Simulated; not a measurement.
`C[CH2][ZnH]` → `[CH2]` (triplet) + `[CH3][ZnH]` at 400 K and 1 bar (formal loss of a carbene).

Computed with an electronic-structure code on PBE0-D4/def2-TZVP structures; ΔE is electronic, products minus reactants. CCSD(T)/CBS is the MP2 limit (def2-TZVPP, def2-QZVPP) plus CCSD(T) − MP2 in def2-TZVPP, frozen cores. This one scheme is used for every species. Triplets are unrestricted, without spin–orbit coupling. Scalar relativity is left out up to krypton.

```json
{"species": "`C[CH2][ZnH]`", "CCSD(T)/CBS energy (Eh)": "-1858.07157", "H − E (kJ/mol)": "209.2", "S (J/(mol·K))": "322.7"}
{"species": "`[CH2]` (triplet)", "CCSD(T)/CBS energy (Eh)": "-39.09499", "H − E (kJ/mol)": "59.0", "S (J/(mol·K))": "205.7"}
{"species": "`[CH3][ZnH]`", "CCSD(T)/CBS energy (Eh)": "-1818.81862", "H − E (kJ/mol)": "127.3", "S (J/(mol·K))": "272.1"}
```

H − E and S are ideal-gas, rigid-rotor, harmonic terms from PBE0-D4/def2-TZVP, with the whole ground term of open shells counted as degenerate. 1 Eh = 2625.50 kJ/mol, R = 8.31446 J/(mol·K).

Problem. By hand: ΔE, ΔH, ΔS and ΔG.

Solution. ΔE = (-39.09499) + (-1818.81862) − (-1858.07157) = 0.15796 Eh = 414.7 kJ/mol. Δ(H − E) = 59.0 + 127.3 − 209.2 = -22.9, so ΔH = 391.8 kJ/mol. ΔS = 205.7 + 272.1 − 322.7 = 155.1 J/(mol·K). ΔG = 391.8 − 400 × (155.1)/1000 = 329.8 kJ/mol.

Problem. By hand: the equilibrium constant, and the temperature at which ΔG would vanish if ΔH and ΔS stayed fixed.

Solution. log₁₀ K = −ΔG/(RT ln 10) = -43.1. ΔG = 0 at ΔH/ΔS = 2526 K, far beyond where these terms or the molecules hold.

The number of gas molecules changes by +1, which sets the sign of ΔS. A doubt of 5 kJ/mol in ΔE shifts log₁₀ K by 0.7 here. A triplet takes part, so the spin changes. These are equilibria of isolated gas molecules and say nothing of rates. Largest T1 diagnostic: 0.014 (customary marks: 0.02 for closed shells, 0.045 for open ones).

Wall-clock times of runs on species here (3 to 9 atoms): PBE0-D4/def2-TZVPP single point (3 runs), 0.5 to 2 s each on 2 to 4 threads; CCSD(T)/def2-TZVPP single point, 1 s on 2 threads; PBE0-D4/def2-TZVP relaxation (3 runs), 2.4 to 11 s each on 2 to 4 threads; CCSD(T)/def2-QZVPP single point, 5.5 s on 2 threads; PBE0-D4/def2-TZVP vibrational analysis (3 runs), 1.9 to 71 s each on 2 to 4 threads. They ran on AMD EPYC 7R13 or Arm Neoverse V2. The hosts were shared, and the program was a development build.
